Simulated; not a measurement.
Reactions of ClGeH₇Si₂, SMILES `Cl[SiH2][SiH2][GeH3]`.

Computed with an electronic-structure code on PBE0-D4/def2-TZVP structures; ΔE is electronic, products minus reactants. CCSD(T)/CBS adds triple-zeta CCSD(T) − MP2 to the extrapolated MP2 energy (def2 sets, frozen cores). This one scheme is used for every species. Functionals use def2-TZVPP. For Ge outer-core shells are correlated without core-valence functions, which leaves a few kJ/mol of doubt a bond. Scalar relativity is left out up to krypton. Each species was taken in one conformer, which may not be the lowest.

```json
{"reaction": "`Cl[SiH2][SiH2][GeH3]` + `CO[SiH2]S` → `CO[SiH2]S[SiH2]Cl` + `[SiH3][GeH3]`", "HF/CBS(def2) (eV)": "-0.67", "MP2/CBS(def2) (eV)": "-0.78", "PBE0-D4 (eV)": "-0.62", "PBE-D4 (eV)": "-0.59", "CCSD(T)/CBS(def2) (eV)": "-0.68"}
{"reaction": "`Cl[SiH2][SiH2][GeH3]` + `CC(N)=O` → `CC(=O)N[SiH2]Cl` + `[SiH3][GeH3]`", "HF/CBS(def2) (eV)": "-0.74", "MP2/CBS(def2) (eV)": "-0.67", "PBE0-D4 (eV)": "-0.45", "PBE-D4 (eV)": "-0.40", "CCSD(T)/CBS(def2) (eV)": "-0.62"}
{"reaction": "`Cl[SiH2][SiH2][GeH3]` + `[SiH3][SiH2]CCl` → `[SiH3][SiH2][SiH2][GeH3]` + `ClC[SiH2]Cl`", "HF/CBS(def2) (eV)": "-0.15", "MP2/CBS(def2) (eV)": "-0.21", "PBE0-D4 (eV)": "-0.19", "PBE-D4 (eV)": "-0.18", "CCSD(T)/CBS(def2) (eV)": "-0.19"}
{"reaction": "`Cl[SiH2][SiH2][GeH3]` + H₂O → `O[SiH2][GeH3]` + `[SiH3]Cl`", "HF/CBS(def2) (eV)": "-1.07", "MP2/CBS(def2) (eV)": "-0.74", "PBE0-D4 (eV)": "-0.56", "PBE-D4 (eV)": "-0.51", "CCSD(T)/CBS(def2) (eV)": "-0.70"}
{"reaction": "`Cl[SiH2][SiH2][GeH3]` + H–F → `F[SiH2][SiH2]Cl` + GeH₄", "HF/CBS(def2) (eV)": "-1.38", "MP2/CBS(def2) (eV)": "-0.93", "PBE0-D4 (eV)": "-0.82", "PBE-D4 (eV)": "-0.79", "CCSD(T)/CBS(def2) (eV)": "-0.93"}
{"reaction": "`Cl[SiH2][SiH2][GeH3]` + `[F][GeH2][SiH2][SiH3]` → `[SiH3][SiH2][SiH2][SiH2][GeH3]` + `[F][GeH2][Cl]`", "HF/CBS(def2) (eV)": "0.24", "MP2/CBS(def2) (eV)": "0.19", "PBE0-D4 (eV)": "0.11", "PBE-D4 (eV)": "0.11", "CCSD(T)/CBS(def2) (eV)": "0.17"}
{"reaction": "`Cl[SiH2][SiH2][GeH3]` + `CNB(Cl)Cl` → `ClB(Cl)[SiH2][GeH3]` + `CN[SiH2]Cl`", "HF/CBS(def2) (eV)": "0.82", "MP2/CBS(def2) (eV)": "0.83", "PBE0-D4 (eV)": "0.93", "PBE-D4 (eV)": "0.91", "CCSD(T)/CBS(def2) (eV)": "0.84"}
{"reaction": "`Cl[SiH2][SiH2][GeH3]` + `O[SiH](F)[AlH2]` → `F[SiH]([AlH2])[GeH3]` + `O[SiH2][SiH2]Cl`", "HF/CBS(def2) (eV)": "0.35", "MP2/CBS(def2) (eV)": "0.39", "PBE0-D4 (eV)": "0.36", "PBE-D4 (eV)": "0.33", "CCSD(T)/CBS(def2) (eV)": "0.37"}
{"reaction": "`Cl[SiH2][SiH2][GeH3]` + `OCB(F)S` → `OCB(F)[SiH2]Cl` + `S[SiH2][GeH3]`", "HF/CBS(def2) (eV)": "0.47", "MP2/CBS(def2) (eV)": "0.53", "PBE0-D4 (eV)": "0.57", "PBE-D4 (eV)": "0.57", "CCSD(T)/CBS(def2) (eV)": "0.53"}
{"reaction": "`Cl[SiH2][SiH2][GeH3]` + `N[SiH2]N` → `N[SiH2]N[SiH2]Cl` + `[SiH3][GeH3]`", "HF/CBS(def2) (eV)": "-0.89", "MP2/CBS(def2) (eV)": "-0.76", "PBE0-D4 (eV)": "-0.59", "PBE-D4 (eV)": "-0.53", "CCSD(T)/CBS(def2) (eV)": "-0.71"}
```

Largest T1 diagnostic: 0.014, for `CC(N)=O`.

Wall-clock times of runs on species here (2 to 17 atoms): PBE-D4/def2-TZVPP single point (29 runs), 0.2 to 10 s each on 2 to 8 threads, plus one NVIDIA H100 GPU for 4 of the runs; PBE0-D4/def2-TZVPP single point (29 runs), 0.15 to 8.5 s each on 2 to 8 threads, plus one NVIDIA H100 GPU for 4 of the runs; PBE0-D4/def2-TZVP relaxation (29 runs), 0.76 s to 3 min each on 2 to 8 threads, plus one NVIDIA H100 GPU for 5 of the runs; CCSD(T)/def2-TZVPP single point (29 runs), 0.25 s to 5.4 min each on 2 to 8 threads, plus one NVIDIA H100 GPU for 7 of the runs; PBE0-D4/def2-TZVP vibrational analysis (20 runs), 0.8 s to 4.4 min each on 2 to 8 threads, plus one NVIDIA H100 GPU for one of the runs. They ran on various AMD EPYC, Arm Neoverse and Intel Xeon processors (where recorded). Some hosts and some GPUs were shared, and the program was a development build.
